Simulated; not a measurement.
Consider the ligand exchange at a Zn–C bond: `C[CH2][Zn][OH]` + H₂S → `[OH][Zn][SH]` + ethane.

Computed with an electronic-structure code on PBE0-D4/def2-TZVP structures; ΔE is electronic, products minus reactants. CCSD(T)/CBS adds triple-zeta CCSD(T) − MP2 to the extrapolated MP2 energy (def2 sets, frozen cores). This one scheme is used for every species. Functionals use def2-TZVPP. HSE06 is defined as in plane-wave codes. Scalar relativity is left out up to krypton. One conformer a species, not always the lowest.

`C[CH2][Zn][OH]`:

Cartesian coordinates in Å:
```
C 0.797 -1.211 0.373
C 0.762 0.300 0.156
Zn -0.918 1.004 -0.493
O -2.407 1.682 -1.198
H 0.593 -1.762 -0.548
H 1.777 -1.540 0.734
H 0.059 -1.536 1.111
H 1.001 0.824 1.087
H 1.535 0.599 -0.560
H -3.199 1.641 -0.662
```

H₂S:

Z-matrix (Å, degrees):
```
S
H 1 1.341
H 1 1.341 2 92.3
```

`[OH][Zn][SH]`:

Cartesian coordinates in Å:
```
O -0.721 -0.650 -1.607
Zn 0.197 -0.073 -0.204
S 1.386 0.504 1.490
H -1.268 0.005 -2.044
H 0.407 0.215 2.365
```

`CC`:

Z-matrix (Å, degrees):
```
C
C 1 1.519
H 1 1.093 2 111.4
H 1 1.093 2 111.4 3 120.0
H 1 1.093 2 111.4 3 -120.0
H 2 1.093 1 111.4 3 180.0
H 2 1.093 1 111.4 3 -60.0
H 2 1.093 1 111.4 3 60.0
```

CCSD(T)/CBS gives -119.6 kJ/mol.

Question: Another level gave -119.8 kJ/mol. Which?
A. LDA (SPW92)/def2-TZVPP
B. HSE06/def2-TZVPP
C. PBE/def2-TZVPP
D. BHLYP-D4/def2-TZVPP

Answer: B. HSE06 -119.8, PBE -112.0, BHLYP-D4 -125.5, LDA (SPW92) -106.0 kJ/mol.

Question: What do rigid-rotor, harmonic-oscillator terms from PBE0-D4/def2-TZVP frequencies (298.15 K, 1 bar) make of the CCSD(T)/CBS value? (Best estimate.)

Answer: Computed: ΔZPE = +10.5 kJ/mol, ΔH = -110.9 kJ/mol, ΔS = -16 J/(mol·K), ΔG = -106.3 kJ/mol. Modes under 50 cm⁻¹ make the entropy rough.

Largest T1 diagnostic among the species: 0.016.

Leaving LDA and LC-ωPBE aside and taking each functional with its dispersion term where it has one, the values, not all of them listed here, spread over 16.5 kJ/mol, from BHLYP-D4 to BLYP-D4. LDA lies +6.0 kJ/mol from PBE without D4. At CCSD(T), def2-SVP lies +9.4 kJ/mol from the extrapolated value and def2-TZVPP +6.4 kJ/mol. From PBE to PBE0 (25 % exact exchange), in def2-TZVPP and without D4, ΔE moves by −7.6 kJ/mol.

CCSD(T)/CBS has its own doubt, a few kJ/mol, so smaller differences from it don't rank the levels.

Wall-clock times of runs on species here (3 to 10 atoms): CCSD(T)/def2-SVP single point (2 runs), 0.15 to 0.5 s each on 2 threads; BLYP-D4/def2-TZVPP single point (4 runs), 0.2 to 2 s each on 2 to 4 threads; LC-wPBE/def2-TZVPP single point (2 runs), 2.2 to 2.7 s each on 2 to 4 threads; BHLYP-D4/def2-TZVPP single point (4 runs), 0.65 to 75 s each on 2 to 4 threads; PBE0-D4/def2-TZVP relaxation (4 runs), 0.6 s to 1.7 min each on 2 to 4 threads; PBE0-D4/def2-TZVP vibrational analysis (4 runs), 2.9 s to 2.2 min each on 2 to 4 threads. They ran on AMD EPYC 7R13 or Intel Xeon Platinum 8175M (where recorded). Some hosts were shared with other jobs. The program was a development build.
